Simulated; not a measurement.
Total energies of C₂H₃NSe (`N#CC[SeH]`).

Cartesian coordinates in Å:
```
N -0.271 2.313 -0.981
C -0.104 1.333 -0.404
C 0.103 0.096 0.312
Se -0.316 -1.414 -0.883
H -0.553 0.061 1.181
H 1.143 0.026 0.630
H -0.003 -2.416 0.145
```

The species carries charge 0 and has multiplicity 1. Correlated methods include outer-core shells of Se, which these sets cover unevenly. Scalar relativity is left out up to krypton. The structure was optimised at the PBE0-D4/def2-TZVP level. It is one conformer, not always the lowest. Basis def2-TZVPP.

RPA on PBE orbitals: Hartree–Fock energy of these orbitals -2531.76192 Eh, correlation -1.21195 Eh (frozen core).

```csv
functional,energy without D4 (Eh),D4 term (kJ/mol)
LDA (SPW92),-2529.75395,–
PBE,-2533.82087,-13.5
revPBE,-2534.11400,-42.2
BLYP,-2534.34238,-30.1
r2SCAN,-2534.25579,-3.2
B97M-V,-2533.90077,–
PBE0,-2533.90183,-11.3
B3LYP,-2534.38576,-21.9
r2SCANh,-2534.24445,-3.4
r2SCAN0,-2534.22856,-3.7
HSE06 (plane-wave form),-2533.89774,-10.5
BHLYP,-2534.25158,-16.6
CAM-B3LYP,-2534.40196,-11.5
LC-ωPBE,-2533.92019,–
ωB97X-V,-2534.08388,–
ωB97M-V,-2534.16322,–
B2PLYP,-2533.86205,–
PBE-QIDH,-2533.56430,–
```

B3LYP takes the VWN-RPA correlation (the form of Gaussian; ORCA's B3LYP/G). HSE06 is the plane-wave form, built on full-range PBE exchange. The double hybrids freeze the cores in their second-order part.

LC-ωPBE has ω = 0.4 bohr⁻¹.

Wall-clock times of runs on this molecule (7 atoms): LC-wPBE/def2-TZVPP single point, 2.5 s; PBE0-D4/def2-TZVPP single point, 2.9 s; wB97X-V/def2-TZVPP single point, 8 s; wB97M-V/def2-TZVPP single point, 11 s; PBE0-D4/def2-TZVP relaxation, 20 s; PBE0-D4/def2-TZVP vibrational analysis, 93 s. They ran on 2 threads of Arm Neoverse V2. The hosts were shared, so the times are rough. The program was a development build.
